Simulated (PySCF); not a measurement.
**Worked example: entropy of an ideal gas**

Al(F)2(Cl)(NH3) (AlClF2H3N), SMILES N.[F][Al]([F])[Cl] (of its parts, which are bonded in the computed structure), neutral, multiplicity 1.

Geometry optimised at B3LYP-D3(BJ)/def2-SVP.

B3LYP-D3(BJ)/def2-SVP in PySCF 2.14.0 gives the harmonic wavenumbers 120, 132, 140, 188, 228, 265, 458, 508, 641, 650, 806, 922, 1220, 1616, 1616, 3447, 3565, 3567 cm⁻¹ and the rotational temperatures 0.1582, 0.0977, 0.0964 K. The molar mass is 117.46 g/mol, the symmetry number 1, the spin multiplicity 1.

Task: Work out the entropy at 298.15 K and 1 atm in the rigid-rotor, harmonic-oscillator model.

Result: 
Translation (Sackur–Tetrode at 1 atm): S = R[1.5 ln M + 2.5 ln T − 1.16487] = 168.2 J/(mol K).
Rotation: q = (√π/σ) T^1.5/√(θA θB θC) = 236000, S = R[ln q + 3/2] = 115.3 J/(mol K).
Vibration: with u = 1.4388 ν/T, each mode gives R[u/(e^u − 1) − ln(1 − e^−u)]:
```json
[
 {"ν (cm⁻¹)": "120", "modes": "1", "u": "0.58", "S (J/(mol K))": "12.97"},
 {"ν (cm⁻¹)": "132", "modes": "1", "u": "0.64", "S (J/(mol K))": "12.20"},
 {"ν (cm⁻¹)": "140", "modes": "1", "u": "0.68", "S (J/(mol K))": "11.73"},
 {"ν (cm⁻¹)": "188", "modes": "1", "u": "0.91", "S (J/(mol K))": "9.40"},
 {"ν (cm⁻¹)": "228", "modes": "1", "u": "1.10", "S (J/(mol K))": "7.93"},
 {"ν (cm⁻¹)": "265", "modes": "1", "u": "1.28", "S (J/(mol K))": "6.81"},
 {"ν (cm⁻¹)": "458", "modes": "1", "u": "2.21", "S (J/(mol K))": "3.23"},
 {"ν (cm⁻¹)": "508", "modes": "1", "u": "2.45", "S (J/(mol K))": "2.67"},
 {"ν (cm⁻¹)": "641", "modes": "1", "u": "3.09", "S (J/(mol K))": "1.61"},
 {"ν (cm⁻¹)": "650", "modes": "1", "u": "3.14", "S (J/(mol K))": "1.55"},
 {"ν (cm⁻¹)": "806", "modes": "1", "u": "3.89", "S (J/(mol K))": "0.85"},
 {"ν (cm⁻¹)": "922", "modes": "1", "u": "4.45", "S (J/(mol K))": "0.54"},
 {"ν (cm⁻¹)": "1220", "modes": "1", "u": "5.89", "S (J/(mol K))": "0.16"},
 {"ν (cm⁻¹)": "1616", "modes": "2", "u": "7.80", "S (J/(mol K))": "0.06"}
]
```
The stiffer modes add less than 0.005 each. Sum 71.7 J/(mol K).
Spin: R ln 1 = 0.0 J/(mol K).
Total 355.3 J/(mol K); the program's own thermochemistry gives 355.2. Translation makes up 47 % and vibration 20 %. Anharmonicity, hindered rotation and orbital degeneracy are left out.
